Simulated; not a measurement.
Reactions of `F[SiH2]Cl`.

Program: an electronic-structure code. Geometries: PBE0-D4/def2-TZVP. ΔE: electronic, gas phase. CCSD(T)/CBS adds triple-zeta CCSD(T) − MP2 to the extrapolated MP2 energy (def2 sets, frozen cores). Small cases extrapolate CCSD(T) itself. Functionals use def2-TZVPP. No spin–orbit coupling; open shells (•) take unrestricted orbitals. Spin–orbit coupling would lower the free atoms: a little for Cl. For Ge outer-core shells are correlated without core-valence functions, so the limit isn't a true one: a few kJ/mol of doubt a bond, and 10 to 20 or more in all where bonds break to atoms. Scalar relativity is left out up to krypton. Each species was taken in one conformer, which may not be the lowest.

```csv
reaction,CCSD(T)/CBS(def2) (eV)
`F[SiH2]Cl` + `NC[SiH3]` → `[SiH3]CN[SiH2]Cl` + H–F,0.72
`F[SiH2]Cl` + silanol → `F[SiH2]O[SiH3]` + HCl,-0.29
`F[SiH2]Cl` + `C=CCN` → `C=CCN[SiH2]Cl` + H–F,0.65
`F[SiH2]Cl` + `[CH3][GeH2][F]` → `[CH3][GeH]([F])[SiH2]F` + HCl,1.08
`F[SiH2]Cl` + `CCS` → `CCS[SiH2]Cl` + H–F,?
`F[SiH2]Cl` + `[SiH3]S` → `F[SiH2]S[SiH3]` + HCl,0.33
`F[SiH2]Cl` + `C=C[Si](Cl)(Cl)Cl` → `Cl[SiH2]/C=C\[Si](Cl)(Cl)Cl` + H–F,?
`F[SiH2]Cl` + Cl• → `F[SiH]Cl`• + HCl,?
`F[SiH2]Cl` + `C=N` → `C=N[SiH2]F` + HCl,0.54
`F[SiH2]Cl` + `[CH3]`• → `F[SiH]Cl`• + CH₄,-0.56
```

(1) Fill in the missing values. (Estimate.)

Largest T1 diagnostic: 0.013, for `F[SiH]Cl`•.

Extrapolated directly: `F[SiH2]Cl` + Cl• → `F[SiH]Cl`• + HCl; `F[SiH2]Cl` + `[CH3]`• → `F[SiH]Cl`• + CH₄.

## Answers

(1) The calculation gave: `F[SiH2]Cl` + `CCS` → `CCS[SiH2]Cl` + H–F: +0.75 eV; `F[SiH2]Cl` + `C=C[Si](Cl)(Cl)Cl` → `Cl[SiH2]/C=C\[Si](Cl)(Cl)Cl` + H–F: +1.52 eV; `F[SiH2]Cl` + Cl• → `F[SiH]Cl`• + HCl: -0.34 eV.

Wall-clock times of runs on species here (2 to 14 atoms): PBE0-D4/def2-TZVPP single point (22 runs), 0.15 to 17 s each on 2 to 4 threads, plus one NVIDIA H100 GPU for 2 of the runs; PBE0-D4/def2-TZVP vibrational analysis (17 runs), 1.2 s to 8.5 min each on 2 to 4 threads. They ran on various AMD EPYC, Arm Neoverse and Intel Xeon processors (where recorded). Some hosts and some GPUs were shared, so the times are rough. The program was a development build.
